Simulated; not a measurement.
Reactions of `[OH][GeH2][I]`.

Calculated with an electronic-structure code (gas phase, PBE0-D4/def2-TZVP geometries, no zero-point term in ΔE). CBS: MP2 limit from def2 TZ/QZ plus the TZ coupled-cluster correction, frozen cores. This one scheme is used for every species. DFT in def2-TZVPP. def2 core potentials past Kr. For Ge, I, Sn outer-core shells are correlated without core-valence functions, which leaves a few kJ/mol of doubt a bond. Scalar relativity is left out up to krypton. Each species was taken in one conformer, which may not be the lowest.

```csv
reaction,CCSD(T)/CBS(def2) (eV)
`[OH][GeH2][I]` + `CS[SiH](C)S` → `[CH3][GeH2][I]` + `CS[SiH](O)S`,?
`[OH][GeH2][I]` + `[OH][Sn]([OH])([OH])[F]` → `[F][GeH2][I]` + `[OH][Sn]([OH])([OH])[OH]`,0.01
`[OH][GeH2][I]` + `[NH2][AlH][SiH3]` → `[GeH3][I]` + `[NH2][AlH][SiH2]O`,-0.40
`[OH][GeH2][I]` + `C[SiH](O)O` → `C[SiH](O)[O][GeH2][OH]` + HI,0.29
`[OH][GeH2][I]` + `FCN[SiH2][SiH3]` → `[OH][GeH2][NH]CF` + `[SiH3][SiH2]I`,0.14
`[OH][GeH2][I]` + `BCCI` → `[BH2][GeH2][OH]` + `ICCI`,1.42
`[OH][GeH2][I]` + `F[SiH2][SiH2]S` → `[OH][GeH2][SiH2]S` + `F[SiH2]I`,?
`[OH][GeH2][I]` + H–F → `[OH][GeH2][F]` + HI,?
`[OH][GeH2][I]` + `N[SiH](O)O` → `[OH][GeH2][NH][SiH](O)O` + HI,0.51
`[OH][GeH2][I]` + `N=[C](O)[GeH3]` → `N=[C](O)[GeH2][OH]` + `[GeH3][I]`,0.09
```

Question: Fill in the missing values. (An estimate is asked.)

Answer: the program gave: `[OH][GeH2][I]` + `CS[SiH](C)S` → `[CH3][GeH2][I]` + `CS[SiH](O)S`: -0.66 eV; `[OH][GeH2][I]` + `F[SiH2][SiH2]S` → `[OH][GeH2][SiH2]S` + `F[SiH2]I`: -0.22 eV; `[OH][GeH2][I]` + H–F → `[OH][GeH2][F]` + HI: +0.21 eV.

Largest T1 diagnostic: 0.015, for `[OH][Sn]([OH])([OH])[F]`.

Wall times of runs on species here (2 to 14 atoms): PBE0-D4/def2-TZVPP single point (28 runs), 0.15 to 12 s each on 2 to 4 threads, plus one NVIDIA H100 GPU for 2 of the runs; PBE0-D4/def2-TZVP vibrational analysis (20 runs), 1.2 s to 4 min each on 2 to 4 threads. They ran on various AMD EPYC, Arm Neoverse and Intel Xeon processors (where recorded). Some hosts and some GPUs were shared with other jobs. The program was a development build.
